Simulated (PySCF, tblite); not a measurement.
C4H11OPSi2.
SMILES with atom numbers: `[CH2:1]=[CH:2][SiH2:3][Si@@:4]([CH3:5])([PH2:6])[CH:7]=[O:8]` (hydrogens: H9, H10 on C1; H11 on C2; H12, H13 on Si3; H14, H15, H16 on C5; H17, H18 on P6; H19 on C7)

Cartesian coordinates in Å at the GFN2-xTB level; atoms count from 1:
```xyz
19
C4H11OPSi2 angstrom
C      3.1512    0.4170   -0.8101
C      2.3733   -0.3507   -0.0624
Si     0.7937   -1.1941   -0.6593
Si    -1.0372    0.0324    0.1603
C     -1.6452   -0.4232    1.9209
P     -0.9881    2.3004    0.1744
C     -2.5246   -0.3282   -1.0129
O     -2.4391   -1.0831   -1.9488
H      2.9375    0.5913   -1.8525
H      4.0373    0.9021   -0.4288
H      2.6461   -0.4908    0.9777
H      0.8269   -1.2431   -2.1233
H      0.8019   -2.5660   -0.1308
H     -1.8530   -1.4855    2.0087
H     -0.8956   -0.1699    2.6652
H     -2.5533    0.1188    2.1742
H     -0.3836    2.4145   -1.0675
H      0.2267    2.3669    0.8346
H     -3.4850    0.2005   -0.8271
```

Level of theory: PBE0/pcSseg-1 in PySCF (dipole) on a GFN2-xTB geometry, gas phase.

Take the most abundant isotopes and a rigid rotor. The values belong to one conformer with, in the numbering `[CH2:1]=[CH:2][SiH2:3][Si@@:4]([CH3:5])([PH2:6])[CH:7]=[O:8]`, C1–C2–Si3–Si4 -103°, C2–Si3–Si4–C5 -86°, Si3–Si4–P6–H 41° and -52°, Si3–Si4–C7–O8 2°.

Task: Give the principal moments of inertia and the rotational constants in MHz.

Result: Ia = 406.49, Ib = 638.36, Ic = 785.39 u·Å²; 505379 MHz·u·Å²/I gives A = 1243, B = 791.7, C = 643.5 MHz.

Task: What kind of rotor is it?

Result: An asymmetric top; Ray's κ = -0.506.

Task: What does the inertial defect say?

Result: Not planar: Δ = Ic − Ia − Ib = -259.46 u·Å². For a rigid frame Δ = −2 Σ m c², so Σ m c² = 129.73 u·Å² lies off the ab plane: 30.44 from hydrogen and 99.29 from heavier atoms. The atom farthest from that plane is 2.71 Å away.

Task: Which lines would a microwave search look for?

Result: The dipole components are |μa| = 1.09 D, |μb| = 1.85 D, |μc| = 1.51 D. Intensities carry the squares of the components, which stand as 0.35 : 1.00 : 0.67 (a : b : c). Some lines, for components of 0.1 D or more:

```
type  branch         J(Ka,Kc)   MHz  lower level (cm⁻¹)
   a       Q  2(1,1) ← 2(1,2)   445               0.154
   b       Q  1(1,0) ← 1(0,1)   600               0.048
   a       Q  3(1,2) ← 3(1,3)   885               0.289
   b       Q  4(1,3) ← 4(0,4)  1568               0.465
   b       Q  3(2,2) ← 3(1,3)  2039               0.289
   b       R  2(0,2) ← 1(1,1)  2388               0.063
   a       R  2(1,1) ← 1(1,0)  3019               0.068
   c       Q  4(4,1) ← 4(3,1)  3607               0.640
   a       R  3(1,2) ← 2(1,1)  4506               0.169
   c       R  2(2,1) ← 1(1,1)  4522               0.063
   c       R  3(1,2) ← 2(0,2)  5285               0.143
   b       R  3(2,2) ← 2(1,1)  5660               0.169
   a       R  4(3,2) ← 3(3,1)  5792               0.446
   c       R  4(3,2) ← 3(2,2)  8438               0.357
```

Task: Estimate the classical rotational partition function at 25 K, 100 K and 298.15 K.

Result: Point group C1, symmetry number σ = 1; q = (√π/σ)·√((kT/h)³/(ABC)), k/h = 20836.6 MHz/K: 26500 at 25 K, 212000 at 100 K, 1090000 at 298.15 K.

Its lowest GFN2-xTB frequency is 9i cm⁻¹, too small to tell a flat minimum from a shallow saddle. Constants of a rigid frame at the computed geometry: no zero-point averaging, no centrifugal distortion. A rigid rotor knows nothing of internal rotation, which can split or shift real lines.

Wall time with 19 atoms in the input: PBE0/pcSseg-1 NMR shielding in PySCF, 90 s, on one thread of Arm Neoverse N1. Time covers all that its run computed. The hosts were shared with other jobs, which can slow a run.
